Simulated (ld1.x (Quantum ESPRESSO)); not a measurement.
**Logarithmic derivatives: Fe (Z = 26), PAW**

Fe, PAW, made with ld1.x (Quantum ESPRESSO) 7.5 (LDA (PZ), non-relativistic). Core [Ne], reference 3s2 3p6 3d6 4s2 4p0. Waves: 3s (bound): rcut 1.10, rcutus 1.20 bohr; 4s (bound): rcut 1.10, rcutus 1.20 bohr; 3p (bound): rcut 1.20, rcutus 1.40 bohr; 4p (bound, empty): rcut 1.20, rcutus 1.40 bohr; 3d (bound): rcut 1.85, rcutus 1.95 bohr; 3d channel at 0.95 Ry: rcut 1.85, rcutus 1.95 bohr. Local part: all-electron potential smoothed inside 0.95 bohr (lloc = -1). Core correction: Bessel-smoothed model core, default radius (core density twice the valence density). Augmentation charge: BESSEL, radius 1.20 bohr.

The phase is arctan(r·u′/u) with u = r·R(r), unwrapped; energies in Ry, scanned from -9 to 5 Ry. A pole is an energy at which the radial function vanishes at the test radius. The pseudo phase is shifted by a multiple of π to meet the all-electron one at the reference energy, and phase errors are pseudo minus all-electron; the curves can meet again beyond the range given. Levels narrower than the energy grid can be missing from the lists of poles.

**Question.** For each channel, where are the poles, and over which energies does the pseudopotential scatter like the atom?

**Answer.**

| channel | radius (bohr) | reference energy (Ry) | poles, all-electron | poles, pseudo | unbroken range about the reference energy with phases within 0.05 rad | phase error 1 Ry above the reference energy (rad) |
| --- | --- | --- | --- | --- | --- | --- |
| s | 2.14 | -0.40 | -6.68, 3.71 | -6.68, 3.72 | the whole range | +0.000 |
| p | 2.14 | -0.11 | -4.29, 4.87 | -4.29, 4.62 | the whole range | -0.006 |
| d | 2.14 | -0.59 | -0.28 | -0.29, 2.23 | -0.8 to 1.4 | -0.007 |

The ghost test of this file was not conclusive. Its overlap operator is not positive definite in a basis up to 400 Ry (lowest eigenvalue p -0.60, d -0.79), so the file is unfit for use: the generalised eigenproblem breaks down once the basis is large enough, and its test numbers describe a broken file.

Phases in the p channel:

| E (Ry) | all-electron | pseudo |
| --- | --- | --- |
| -9.00 | 1.406 | 1.405 |
| -8.76 | 1.403 | 1.403 |
| -8.52 | 1.401 | 1.400 |
| -8.28 | 1.398 | 1.397 |
| -8.04 | 1.395 | 1.394 |
| -7.80 | 1.391 | 1.391 |
| -7.56 | 1.388 | 1.387 |
| -7.32 | 1.384 | 1.383 |
| -7.08 | 1.380 | 1.379 |
| -6.84 | 1.375 | 1.375 |
| -6.60 | 1.370 | 1.369 |
| -6.36 | 1.365 | 1.364 |
| -6.12 | 1.358 | 1.358 |
| -5.88 | 1.351 | 1.350 |
| -5.64 | 1.342 | 1.341 |
| -5.40 | 1.330 | 1.329 |
| -5.16 | 1.313 | 1.313 |
| -4.92 | 1.284 | 1.284 |
| -4.68 | 1.208 | 1.207 |
| -4.44 | -0.282 | -0.284 |
| -4.20 | -1.665 | -1.665 |
| -3.96 | -1.742 | -1.742 |
| -3.72 | -1.773 | -1.773 |
| -3.48 | -1.793 | -1.794 |
| -3.24 | -1.810 | -1.810 |
| -3.00 | -1.825 | -1.825 |
| -2.76 | -1.840 | -1.841 |
| -2.52 | -1.856 | -1.857 |
| -2.28 | -1.873 | -1.874 |
| -2.04 | -1.892 | -1.893 |
| -1.80 | -1.913 | -1.914 |
| -1.56 | -1.938 | -1.938 |
| -1.32 | -1.967 | -1.967 |
| -1.08 | -2.002 | -2.002 |
| -0.84 | -2.044 | -2.044 |
| -0.60 | -2.097 | -2.097 |
| -0.36 | -2.166 | -2.166 |
| -0.12 | -2.257 | -2.257 |
| 0.12 | -2.383 | -2.383 |
| 0.36 | -2.560 | -2.560 |
| 0.60 | -2.808 | -2.811 |
| 0.84 | -3.132 | -3.137 |
| 1.08 | -3.485 | -3.493 |
| 1.32 | -3.792 | -3.801 |
| 1.56 | -4.020 | -4.030 |
| 1.80 | -4.182 | -4.192 |
| 2.04 | -4.298 | -4.308 |
| 2.28 | -4.383 | -4.393 |
| 2.52 | -4.448 | -4.458 |
| 2.76 | -4.498 | -4.508 |
| 3.00 | -4.539 | -4.550 |
| 3.24 | -4.573 | -4.584 |
| 3.48 | -4.601 | -4.613 |
| 3.72 | -4.626 | -4.638 |
| 3.96 | -4.648 | -4.661 |
| 4.20 | -4.667 | -4.681 |
| 4.44 | -4.684 | -4.699 |
| 4.68 | -4.700 | -4.717 |
| 4.92 | -4.715 | -4.733 |

The calculation behind this took 4.3 s of wall time on one thread (processor not recorded).
